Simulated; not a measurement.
Reactions of AlH6NSSi2 (`[NH2][AlH][SiH]1[SiH2]S1`).

Computed with an electronic-structure code on PBE0-D4/def2-TZVP structures; ΔE is electronic, products minus reactants. CCSD(T)/CBS is the MP2 limit (def2-TZVPP, def2-QZVPP) plus CCSD(T) − MP2 in def2-TZVPP, frozen cores. This one scheme is used for every species, atoms too. No spin–orbit coupling; open shells (•) take unrestricted orbitals. Spin–orbit coupling would lower the free atoms: a little for Al, S, Si. Each species was taken in one conformer, which may not be the lowest.

(1) Order these by ΔE at CCSD(T)/CBS, lowest first. (Best estimate.)
A. `[NH2][AlH][SiH]1[SiH2]S1` + H₂O → `O[SiH]1[SiH2]S1` + `[NH2][AlH2]`
B. `[NH2][AlH][SiH]1[SiH2]S1` → Al• + 6 H• + N• + S• + 2 Si•
C. `[NH2][AlH][SiH]1[SiH2]S1` + H₂ → `[SiH2]1[SiH2]S1` + `[NH2][AlH2]`
D. `[NH2][AlH][SiH]1[SiH2]S1` + NH₃ → `N[SiH]1[SiH2]S1` + `[NH2][AlH2]`
E. `[NH2][AlH][SiH]1[SiH2]S1` + `O[SiH2][SiH3]` → `[NH2][AlH][O][SiH2][SiH3]` + `[SiH2]1[SiH2]S1`
F. `[NH2][AlH][SiH]1[SiH2]S1` + CH₃OH → `C[O][AlH][NH2]` + `[SiH2]1[SiH2]S1`
G. `[NH2][AlH][SiH]1[SiH2]S1` + H–F → `F[SiH]1[SiH2]S1` + `[NH2][AlH2]`

Largest T1 diagnostic: 0.018, for Al•.

Answers

(1) E (-135.7 kJ/mol), F (-102.6 kJ/mol), G (-93.5 kJ/mol), A (-60.7 kJ/mol), D (-23.0 kJ/mol), C (+11.3 kJ/mol), B (+3388.2 kJ/mol).

Wall times of runs on species here (2 to 13 atoms): PBE0-D4/def2-TZVPP single point (14 runs), 0.05 to 5.5 s each on 2 to 4 threads; PBE0-D4/def2-TZVP vibrational analysis (11 runs), 0.15 s to 2.4 min each on 2 threads. They ran on various AMD EPYC, Arm Neoverse and Intel Xeon processors (where recorded). Some hosts were shared with other jobs. The program was a development build.
